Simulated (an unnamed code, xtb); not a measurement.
# Two isomers of C2H10OS2Si2

We compare a, `CS[SiH2]OCS[SiH3]`, a singlet, with b, `CSCS[SiH2]O[SiH3]`, a singlet. Both are isolated molecules in the gas phase, relaxed with r2SCAN-D4/def2-SVP; each stands in its lowest conformer found.

Q: Estimate E(b) − E(a) at the level CCSD(T)/def2-SVP + ΔMP2/def2-TZVPP.

A: Calculated at CCSD(T)/def2-SVP + ΔMP2/def2-TZVPP: E(b) − E(a) = −90.8 kJ/mol, so structure b lies lower.

Level by level:

```csv
level,geometry,E(b) − E(a) (kJ/mol),departure from the last row (kJ/mol),"job, with rough time for the two"
r2SCAN-D4/def2-SVP,r2SCAN-D4/def2-SVP,−69.4,+21.4,"optimisation, 3.2 min"
HF/def2-SVP,r2SCAN-D4/def2-SVP,−73.3,+17.5,part of the CCSD(T) run
MP2/def2-SVP,r2SCAN-D4/def2-SVP,−81.3,+9.5,part of the CCSD(T) run
CCSD(T)/def2-SVP,r2SCAN-D4/def2-SVP,−73.9,+16.9,single point
CCSD(T)/def2-SVP + ΔMP2/def2-TZVPP,r2SCAN-D4/def2-SVP,−90.8,,"single point, 2.3 min"
```

As drawn, b has 1 C–S, 1 O–Si in place of 1 S–Si, 1 C–O.

The levels shown agree on the order. The largest departure from CCSD(T)/def2-SVP + ΔMP2/def2-TZVPP is that of r2SCAN-D4/def2-SVP, 21.4 kJ/mol. Levels run at GFN2-xTB geometries aren't shown. The last row adds to CCSD(T) the change of the MP2 difference between the two basis sets, here −16.9 kJ/mol, a large step that makes the value less sure.

With thermal terms from frequencies at re-optimised GFN2-xTB minima (ideal gas, soft modes damped towards free rotors, one conformer each, 298.15 K, 1 atm): on the last row, ΔE + ΔZPE = −94.3, ΔH = −93.5, ΔG = −97.1 kJ/mol.

The correlated steps freeze 23 core orbitals. Programs: unnamed code, xtb 6.7.1; the last row on 4 threads of Arm Neoverse V1 on a shared host.

Wall time of the runs with 17 atoms in the input: unnamed code (10 runs), 0.3 s to 1.9 min each. They ran on 4 threads of Arm Neoverse V1. Each time covers all that its run computed. The machines were shared with other jobs. The unnamed code was a development build.
